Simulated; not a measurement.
Reaction (substitution at a C–O bond): `FC([SiH3])[O][GaH][Br]` + `O=CO` → `O=COC(F)[SiH3]` + `[OH][GaH][Br]`

Computed with an electronic-structure code on PBE0-D4/def2-TZVP structures; ΔE is electronic, products minus reactants. CCSD(T)/CBS is the MP2 limit (def2-TZVPP, def2-QZVPP) plus CCSD(T) − MP2 in def2-TZVPP, frozen cores. This one scheme is used for every species. DFT in def2-TZVPP. For Br, Ga outer-core shells are correlated without core-valence functions, which leaves a few kJ/mol of doubt a bond. Scalar relativity is left out up to krypton. One conformer a species, not always the lowest. Close contacts that the SMILES don't draw, and that count in the energies: Ga···F 2.17 Å in `FC([SiH3])[O][GaH][Br]`.

| species | r2SCAN energy (Eh) |
| --- | --- |
| `FC([SiH3])[O][GaH][Br]` | -5004.69984 |
| `O=CO` | -189.75232 |
| `O=COC(F)[SiH3]` | -618.95105 |
| `[OH][GaH][Br]` | -4575.49669 |

(1) Work out ΔE.

Largest T1 diagnostic among the species: 0.016.

Results:

(1) ΔE = (-618.95105) + (-4575.49669) − (-5004.69984) − (-189.75232) = 0.00442 Eh = +11.6 kJ/mol. CCSD(T)/CBS gives +8.0 kJ/mol.

In def2-TZVPP, CCSD(T) changes the Hartree–Fock value by +6.6 kJ/mol (the triples alone add +2.1 kJ/mol) and MP2 changes it by +4.9 kJ/mol. The D4 term adds +7.9 kJ/mol with B3LYP and +4.4 kJ/mol with PBE0; it sums over pairs of atoms, weighted by their polarisabilities, and B3LYP, whose exchange is more repulsive, gets the larger term.

B3LYP here is the variant with VWN-RPA as its local correlation; programs differ in this.

Wall times of runs on species here (5 to 11 atoms): PBE0-D4/def2-TZVPP single point (4 runs), 1.6 to 4.9 s each on 2 to 4 threads, plus one NVIDIA H100 GPU for one of the runs; CCSD(T)/def2-QZVPP single point, 8 min on 2 threads. They ran on various AMD EPYC and Arm Neoverse processors (where recorded). Some hosts and some GPUs were shared, and the program was a development build.
